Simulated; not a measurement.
Reactions of `CC(F)=CCF`.

Computed with an electronic-structure code on PBE0-D4/def2-TZVP structures; ΔE is electronic, products minus reactants. CCSD(T)/CBS is the MP2 limit (def2-TZVPP, def2-QZVPP) plus CCSD(T) − MP2 in def2-TZVPP, frozen cores. This one scheme is used for every species. Double bonds are as drawn, so ΔE can hold a change between cis and trans. Functionals use def2-TZVPP. Triplets are unrestricted, without spin–orbit coupling. For Br outer-core shells are correlated without core-valence functions, which leaves a few kJ/mol of doubt a bond. Scalar relativity is left out up to krypton. Each species was taken in one conformer, which may not be the lowest.

```json
{"reaction": "`C/C(F)=C/CF` + BH₃ → `BC/C=C(/C)F` + H–F", "r2SCAN-D4 (kJ/mol)": "-106", "ωB97M-V (kJ/mol)": "-97", "CCSD(T)/CBS(def2) (kJ/mol)": "-103"}
{"reaction": "`C/C(F)=C/CF` + H₂ → `C/C=C/CF` + H–F", "r2SCAN-D4 (kJ/mol)": "-64", "ωB97M-V (kJ/mol)": "-71", "CCSD(T)/CBS(def2) (kJ/mol)": "-85"}
{"reaction": "`C/C(F)=C/CF` + `S[SiH2]Cl` → `FCS[SiH2]Cl` + `C=C(C)F`", "r2SCAN-D4 (kJ/mol)": "18", "ωB97M-V (kJ/mol)": "19", "CCSD(T)/CBS(def2) (kJ/mol)": "19"}
{"reaction": "`C/C(F)=C/CF` → `C=C(C)F` + `[CH]F`", "r2SCAN-D4 (kJ/mol)": "396", "ωB97M-V (kJ/mol)": "372", "CCSD(T)/CBS(def2) (kJ/mol)": "374"}
{"reaction": "`C/C(F)=C/CF` → `C/C(F)=C\\F` + `[CH2]` (triplet)", "r2SCAN-D4 (kJ/mol)": "432", "ωB97M-V (kJ/mol)": "457", "CCSD(T)/CBS(def2) (kJ/mol)": "457"}
{"reaction": "`C/C(F)=C/CF` → `F[C@@H]1CC[C@H]1F`", "r2SCAN-D4 (kJ/mol)": "16", "ωB97M-V (kJ/mol)": "7", "CCSD(T)/CBS(def2) (kJ/mol)": "11"}
{"reaction": "`C/C(F)=C/CF` → `F/C=C\\CF` + `[CH2]` (triplet)", "r2SCAN-D4 (kJ/mol)": "443", "ωB97M-V (kJ/mol)": "466", "CCSD(T)/CBS(def2) (kJ/mol)": "462"}
{"reaction": "`C/C(F)=C/CF` + HBr → `C/C(F)=C/Br` + `CF`", "r2SCAN-D4 (kJ/mol)": "37", "ωB97M-V (kJ/mol)": "39", "CCSD(T)/CBS(def2) (kJ/mol)": "37"}
{"reaction": "`C/C(F)=C/CF` → `CC/C(F)=C\\F`", "r2SCAN-D4 (kJ/mol)": "22", "ωB97M-V (kJ/mol)": "21", "CCSD(T)/CBS(def2) (kJ/mol)": "22"}
{"reaction": "`C/C(F)=C/CF` + HCl → `C/C(Cl)=C/CF` + H–F", "r2SCAN-D4 (kJ/mol)": "-2", "ωB97M-V (kJ/mol)": "-3", "CCSD(T)/CBS(def2) (kJ/mol)": "-16"}
```

Largest T1 diagnostic: 0.018, for `[CH]F`.

Wall-clock times of runs on species here (2 to 14 atoms): PBE0-D4/def2-TZVPP single point (20 runs), 0.05 to 4.4 s each on 2 to 4 threads; B97M-V/def2-TZVPP single point (17 runs), 0.15 to 12 s each on 2 to 4 threads; CCSD(T)/def2-QZVPP single point (8 runs), 0.15 to 16 s each on 2 threads; PBE0-D4/def2-TZVP relaxation (20 runs), 0.15 to 64 s each on 2 to 4 threads; MP2/def2-QZVPP single point (12 runs), 8 to 48 s each on 2 to 4 threads; CCSD(T)/def2-TZVPP single point (20 runs), 0.1 s to 15 min each on 2 to 4 threads. They ran on various AMD EPYC, Arm Neoverse and Intel Xeon processors (where recorded). Some hosts were shared, so the times are rough. The program was a development build.
